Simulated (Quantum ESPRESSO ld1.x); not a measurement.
All-electron atom: Fr LV in [Ar] 3d10 4s2 4p3.

Method: non-relativistic Kohn-Sham, LDA (Slater exchange, VWN5 correlation), spin-unpolarised, spherical densities, point nucleus; relativity is left out, which matters for an element this heavy; computed with ld1.x of Quantum ESPRESSO 7.5.

Energy parts (eV):
part                       energy
total                  -550257.16
kinetic                 550166.82
electron-nucleus      -1192511.64
Hartree                  99414.10
exchange-correlation     -7326.45

Orbitals (lengths in bohr, moments of r in powers of bohr; r(90%) holds 90 % of the orbital's charge):
| orbital | occ. | eigenvalue (eV) | r(90%) |
|---|---|---|---|
| 1s | 2 | -92333.588 | 0.0309 |
| 2s | 2 | -18240.019 | 0.111 |
| 2p | 6 | -17725.448 | 0.0990 |
| 3s | 2 | -6549.972 | 0.259 |
| 3p | 6 | -6310.588 | 0.251 |
| 3d | 10 | -5872.833 | 0.225 |
| 4s | 2 | -3277.157 | 0.484 |
| 4p | 3 | -3169.696 | 0.481 |

The highest occupied level is 4p at -3169.7 eV. For comparison, the ionisation energy in NIST's Atomic Spectra Database is 3257 eV (theoretical). In exact Kohn-Sham theory the highest level is minus the ionisation energy, but local and semilocal functionals leave it too shallow, through self-interaction and a potential that decays too fast; potentials with the right tail come closer. The density falls to 0.001 e/bohr^3 at r = 0.85 bohr. Virial ratio -V/T = 2.00016.

Beside tabulated values, note that spin-unpolarised runs miss the spin-polarisation part of the exchange energy of open shells.

The calculation behind this needed 0.66 s of wall time on one thread (processor not recorded).
